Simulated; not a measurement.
`CN([SiH3])P` + H₂Se → `P[SeH]` + `CN[SiH3]`  (ligand exchange at a P–N bond)

Isolated molecules relaxed with PBE0-D4/def2-TZVP; ΔE leaves out vibrations. CCSD(T)/CBS is the MP2 limit (def2-TZVPP, def2-QZVPP) plus CCSD(T) − MP2 in def2-TZVPP, frozen cores. Functionals use def2-TZVPP. HSE06 is defined as in plane-wave codes. For Se outer-core shells are correlated without core-valence functions, which leaves a few kJ/mol of doubt a bond. Scalar relativity is left out up to krypton. One conformer a species, not always the lowest.

```csv
level,ΔE (kJ/mol),difference from CCSD(T)/CBS
PBE-D4,-39.5,-6.7
r2SCANh-D4,-37.7,-4.9
BHLYP-D4,-31.4,1.4
CAM-B3LYP-D4,-28.8,4.0
revPBE,-49.9,-17.1
r2SCAN,-39.6,-6.8
PBE0,-42.9,-10.1
r2SCANh,-39.4,-6.6
HSE06,-43.2,-10.4
BHLYP,-37.7,-4.9
HF/def2-SVP,-32.6,0.2
MP2/def2-SVP,-24.7,8.1
MP2/def2-TZVPP,-29.1,3.7
HF/def2-QZVPP,-35.4,-2.6
MP2/def2-QZVPP,-31.2,1.6
SCS-MP2/def2-QZVPP,-30.8,2.0
CCSD(T)/CBS,-32.8,0
```

Largest T1 diagnostic among the species: 0.012.

In def2-TZVPP, CCSD(T) changes the Hartree–Fock value by +7.2 kJ/mol (the triples alone add +0.9 kJ/mol) and MP2 changes it by +6.9 kJ/mol. Leaving LDA and LC-ωPBE aside and taking each functional with its dispersion term where it has one, the values spread over 10.8 kJ/mol, from PBE-D4 to CAM-B3LYP-D4. LDA lies +13.5 kJ/mol from PBE without D4.

CCSD(T)/CBS has its own doubt, a few kJ/mol and more with outer-core shells, so smaller differences from it don't rank the levels.

Wall times of runs on species here (3 to 12 atoms): LC-wPBE/def2-TZVPP single point (3 runs), 0.72 to 2.7 s each; PBE0-D4/def2-TZVP vibrational analysis (4 runs), 4.5 s to 2.8 min each. They ran on 2 to 4 threads of various AMD EPYC, Arm Neoverse and Intel Xeon processors (where recorded). Some hosts were shared, so the times are rough. The program was a development build.
